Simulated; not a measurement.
Results of a calculation; reference values are marked as such.
Np, configuration [Hg] 5f4 6p5 6d1 7s2 7d1 (not the ground configuration).

Level of theory: Dirac Kohn-Sham, SOGGA, spin-unpolarised, spherical densities, point nucleus; open shells are shared between the two j in proportion to 2j + 1 (a radial shooting solver on a logarithmic mesh with Libxc functionals).

Energy parts (hartree):
total: -28870.6043
kinetic: 35649.1922
electron-nucleus: -74761.8908
Hartree: 10722.2961
exchange-correlation: -480.2017

Orbitals (lengths in bohr, moments of r in powers of bohr):
orbital	occ.	eigenvalue (hartree)	<r>	<r^2>	<1/r>	small-component weight
1s1/2	2	-4369.811	0.01342	0.0002535	125.5	1.31e-01
2s1/2	2	-819.6843	0.05556	0.003729	31.78	3.09e-02
2p1/2	2	-790.5013	0.04494	0.002565	31.65	3.10e-02
2p3/2	4	-642.0291	0.05531	0.003730	23.07	2.61e-02
3s1/2	2	-207.8596	0.1448	0.02414	11.54	1.06e-02
3p1/2	2	-194.6354	0.1359	0.02167	11.43	1.06e-02
3p3/2	4	-160.3270	0.1546	0.02779	9.156	9.12e-03
3d3/2	4	-139.5490	0.1332	0.02082	9.061	9.02e-03
3d5/2	6	-132.6330	0.1387	0.02244	8.609	8.66e-03
4s1/2	2	-53.52614	0.3144	0.1117	4.945	3.87e-03
4p1/2	2	-47.55876	0.3126	0.1114	4.829	3.77e-03
4p3/2	4	-38.56170	0.3494	0.1387	4.048	3.21e-03
4d3/2	4	-29.10752	0.3457	0.1377	3.870	3.00e-03
4d5/2	6	-27.45938	0.3567	0.1464	3.711	2.86e-03
4f5/2	6	-15.02447	0.3449	0.1392	3.449	2.52e-03
4f7/2	8	-14.59092	0.3503	0.1434	3.389	2.47e-03
5s1/2	2	-12.19080	0.6533	0.4772	2.201	1.26e-03
5p1/2	2	-9.85683	0.6789	0.5177	2.088	1.16e-03
5p3/2	4	-7.69506	0.7582	0.6452	1.797	9.67e-04
5d3/2	4	-4.28787	0.8463	0.8133	1.576	7.73e-04
5d5/2	6	-3.96630	0.8741	0.8677	1.516	7.30e-04
5f5/2	1.71429	-0.42802	1.335	2.175	0.9961	3.41e-04
5f7/2	2.28571	-0.39075	1.371	2.302	0.9708	3.26e-04
6s1/2	2	-2.08339	1.429	2.280	0.9348	3.12e-04
6p1/2	1.66667	-1.39614	1.590	2.836	0.8311	2.52e-04
6p3/2	3.33333	-1.02900	1.817	3.710	0.7112	1.94e-04
6d3/2	0.4	-0.27408	2.655	8.143	0.4814	8.86e-05
6d5/2	0.6	-0.24692	2.781	8.942	0.4581	8.05e-05
7s1/2	2	-0.29218	3.547	14.07	0.3561	5.15e-05
7p1/2	0	-0.15753	4.358	21.51	0.2890	3.40e-05
7p3/2	0	-0.11651	5.093	29.63	0.2476	2.58e-05
7d3/2	0.4	-0.02618	11.18	139.5	0.1066	3.96e-06
7d5/2	0.6	-0.02530	11.42	145.0	0.1040	3.77e-06

The highest occupied level is 7d5/2 at -0.689 eV. The configuration is held as typed, so some empty levels lie below it. Summed over all electrons, <r^2> = 228.1 bohr^2, which gives a Langevin (diamagnetic) susceptibility term of -181 x 10^-6 cm^3/mol. The density falls to 0.001 e/bohr^3 at r = 5.01 bohr.

Run on one thread of a shared host, so times are rough (Arm Neoverse V2): 0.29 s of CPU time, 0.29 s wall, 17 iterations on 2728 mesh points.
